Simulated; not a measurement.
Reactions of FH$_{6}$PSi$_{2}$ (`F[SiH2]P[SiH3]`).

Calculated with an electronic-structure code (gas phase, PBE0-D4/def2-TZVP geometries, no zero-point term in ΔE). CCSD(T)/CBS adds triple-zeta CCSD(T) − MP2 to the extrapolated MP2 energy (def2 sets, frozen cores). This one scheme is used for every species. Functionals use def2-TZVPP. B3LYP here is the variant with VWN-RPA as its local correlation; programs differ in this. def2 core potentials past Kr. For Ge, Sn outer-core shells are correlated without core-valence functions, which leaves a few kJ/mol of doubt a bond. Scalar relativity is left out up to krypton. Each species was taken in one conformer, which may not be the lowest.

```
                                                                        reaction  B3LYP-D4 (kcal/mol)  r2SCAN-D4 (kcal/mol)  MP2/CBS(def2) (kcal/mol)  HF/CBS(def2) (kcal/mol)  CCSD(T)/CBS(def2) (kcal/mol)
                `F[SiH2]P[SiH3]` + `[OH][GeH3]` → `F[SiH2][O][GeH3]` + `[SiH3]P`                -25.4                 -23.9                     -24.9                    -32.6                         -25.2
             `F[SiH2]P[SiH3]` + `CN[SiH2]Cl` → `CN([SiH2]F)[SiH2]Cl` + `[SiH3]P`                -11.3                 -10.0                     -11.7                    -13.3                         -11.6
`F[SiH2]P[SiH3]` + `[OH][Al]([OH])[Cl]` → `[OH][Al]([Cl])[O][SiH3]` + `F[SiH2]P`                -19.4                 -17.5                     -18.5                    -27.3                         -18.9
                       `F[SiH2]P[SiH3]` + silanol → `F[SiH2]O[SiH3]` + `[SiH3]P`                -25.6                 -23.8                     -24.8                    -33.0                         -25.1
                                 `F[SiH2]P[SiH3]` + H₂O → `O[SiH2]F` + `[SiH3]P`                -20.9                 -20.2                     -19.8                    -27.4                         -20.0
                   `F[SiH2]P[SiH3]` + `O[SiH2]O` → `O[SiH2]O[SiH2]F` + `[SiH3]P`                -24.9                 -23.3                     -24.1                    -32.5                         -24.4
                `F[SiH2]P[SiH3]` + `[SH][SnH3]` → `[SiH3][S][SnH3]` + `F[SiH2]P`                 -8.2                  -8.0                      -9.7                    -10.0                          -8.9
                 `F[SiH2]P[SiH3]` + `CC[SiH2]O` → `CC[SiH2]O[SiH3]` + `F[SiH2]P`                -19.6                 -17.3                     -18.5                    -26.0                         -18.6
       `F[SiH2]P[SiH3]` + `O[SiH2][SiH2]O` → `O[SiH2][SiH2]O[SiH3]` + `F[SiH2]P`                -18.9                 -16.5                     -17.4                    -25.0                         -17.7
                   `F[SiH2]P[SiH3]` + `N[SiH2]S` → `N[SiH2]S[SiH3]` + `F[SiH2]P`                 -8.4                  -8.3                      -9.3                     -9.9                          -8.6
```

Largest T1 diagnostic: 0.013, for `[SiH3]P`.

Wall-clock times of runs on species here (3 to 15 atoms): PBE0-D4/def2-TZVPP single point (23 runs), 0.2 to 7 s each on 2 to 4 threads, plus one NVIDIA H100 GPU for 2 of the runs; B3LYP-D4/def2-TZVPP single point (23 runs), 0.25 to 9 s each on 2 to 4 threads, plus one NVIDIA H100 GPU for 2 of the runs; r2SCAN-D4/def2-TZVPP single point (23 runs), 0.45 to 8.5 s each on 2 to 4 threads, plus one NVIDIA H100 GPU for 2 of the runs; PBE0-D4/def2-TZVP relaxation (23 runs), 0.8 s to 3.7 min each on 2 to 4 threads, plus one NVIDIA H100 GPU for 2 of the runs; CCSD(T)/def2-TZVPP single point (23 runs), 0.3 s to 9.7 min each on 2 to 4 threads, plus one NVIDIA H100 GPU for 3 of the runs; PBE0-D4/def2-TZVP vibrational analysis (20 runs), 0.8 s to 4 min each on 2 to 4 threads. They ran on various AMD EPYC, Arm Neoverse and Intel Xeon processors (where recorded). Some hosts and some GPUs were shared with other jobs. The program was a development build.
